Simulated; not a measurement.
CH7AlClNSi, SMILES `[NH2][AlH][CH2][SiH2]Cl`. The species carries charge 0 and has multiplicity 1. All single points use the PBE0-D4/def2-TZVP geometry. It is one conformer, not always the lowest.

```xyz
12

N    -1.688   -0.346    1.353
Al   -0.395    0.840    1.187
C     1.109    0.467   -0.013
Si    0.715   -0.394   -1.594
Cl   -0.078   -2.267   -1.193
H    -1.718   -1.226    0.862
H    -2.495   -0.242    1.945
H    -0.491    2.185    2.017
H     1.847   -0.138    0.529
H     1.603    1.417   -0.255
H    -0.306    0.345   -2.381
H     1.897   -0.642   -2.458
```

Question: What is the dipole moment at PBE/def2-TZVPP? (Best estimate.)

Answer: The calculation gave: 0.96 D, with components (0.22, 0.72, 0.60) D in this frame, pointing from negative to positive charge.

Question: And with r2SCAN, B3LYP, ωB97M-V? (Estimate.)

Answer: the program gave: r2SCAN 1.03 D, B3LYP 1.05 D, ωB97M-V 1.05 D.

Question: Give the Mulliken charges with PBE, B3LYP, r2SCAN in def2-TZVPP. (An estimate is asked.)

Answer: Computed: 
```tsv
atom	PBE	B3LYP	r2SCAN
N1	-0.40	-0.41	-0.47
Al2	0.40	0.48	0.54
C3	-0.34	-0.38	-0.40
Si4	0.33	0.42	0.45
Cl5	-0.25	-0.28	-0.29
H6	0.14	0.13	0.15
H7	0.14	0.13	0.15
H8	-0.12	-0.14	-0.14
H9	0.11	0.10	0.09
H10	0.11	0.10	0.09
H11	-0.06	-0.07	-0.08
H12	-0.06	-0.07	-0.08
```

B3LYP here is the variant with VWN-RPA as its local correlation; programs differ in this.

Wall-clock times of runs on this molecule (12 atoms): PBE0-D4/def2-TZVPP single point, 3.1 s; wB97M-V/def2-TZVPP single point, 11 s; PBE0-D4/def2-TZVP relaxation, 61 s. They ran on 4 threads of Intel Xeon Platinum 8488C. The hosts were shared, so the times are rough. The program was a development build.
